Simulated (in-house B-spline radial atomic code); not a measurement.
Radial electron density of Cf4+, [Rn] 5f8. Level of theory: scalar-relativistic (X2C) HSE06, spin-polarised, spherical fractional occupations, exact exchange averaged over the configuration, Fermi nucleus of rms radius 5.84348 fm; calculated with a B-spline radial code for spherical atoms.

One-electron X2C: radii and densities carry no picture-change correction, so inner-shell <1/r> comes out high (for 1s by about 2 % at Z = 33, 5 % at 54, 10 % at 75, 30 % at 118) and <r> low.

Columns: r (bohr), 4πr²n(r) (electrons per bohr), bar.

```
0.000204    9.486 ##
0.000254    12.34 ###
0.000315    15.82 ####
0.000391    20.15 #####
0.000486    25.53 ######
0.000604    32.12 #######
 0.00075     40.1 #########
0.000932     49.7 ###########
 0.00116    61.12 ##############
 0.00144    74.15 #################
 0.00179    88.85 ####################
 0.00222    104.5 #######################
 0.00276    120.7 ###########################
 0.00342    135.7 ##############################
 0.00425    148.2 #################################
 0.00528    156.1 ###################################
 0.00656    157.5 ###################################
 0.00815    152.1 ##################################
  0.0101    141.5 ################################
  0.0126      130 #############################
  0.0156    125.3 ############################
  0.0194    133.8 ##############################
  0.0241    156.3 ###################################
    0.03    183.3 #########################################
  0.0372    196.8 ############################################
  0.0462    186.1 ##########################################
  0.0574    162.2 ####################################
  0.0713    154.7 ###################################
  0.0886    175.4 #######################################
    0.11    191.1 ###########################################
   0.137    165.5 #####################################
    0.17    126.5 ############################
   0.211    125.5 ############################
   0.262    141.7 ################################
   0.326    118.2 ##########################
   0.405    71.57 ################
   0.503    50.22 ###########
   0.624    47.63 ###########
   0.776    38.45 #########
   0.964    25.74 ######
     1.2     17.3 ####
    1.49    11.13 ##
    1.85    5.537 #
    2.29    1.889 
    2.85   0.3858 
    3.54  0.04449 
     4.4 0.002459 
    5.46 5.946e-05
```

On this grid the curve has 4 maxima, near 0.00656, 0.0372, 0.11, 0.262 bohr.

The 6p up radial function P(r) = rR(r), positive near the nucleus:

| r (bohr) | P |
| --- | --- |
| 0.000315 | 0.00107 |
| 0.000486 | 0.001866 |
| 0.00075 | 0.003281 |
| 0.00116 | 0.005863 |
| 0.00179 | 0.01058 |
| 0.00276 | 0.01918 |
| 0.00425 | 0.03455 |
| 0.00656 | 0.06105 |
| 0.0101 | 0.1022 |
| 0.0156 | 0.1552 |
| 0.0241 | 0.1937 |
| 0.0372 | 0.1527 |
| 0.0574 | -0.0305 |
| 0.0886 | -0.2435 |
| 0.137 | -0.1164 |
| 0.211 | 0.31 |
| 0.326 | 0.1228 |
| 0.503 | -0.5066 |
| 0.776 | -0.02125 |
| 1.2 | 0.8939 |
| 1.85 | 0.7569 |
| 2.85 | 0.2103 |
| 4.4 | 0.01537 |

The run behind this needed 5.3 s of wall time on one thread (processor not recorded).
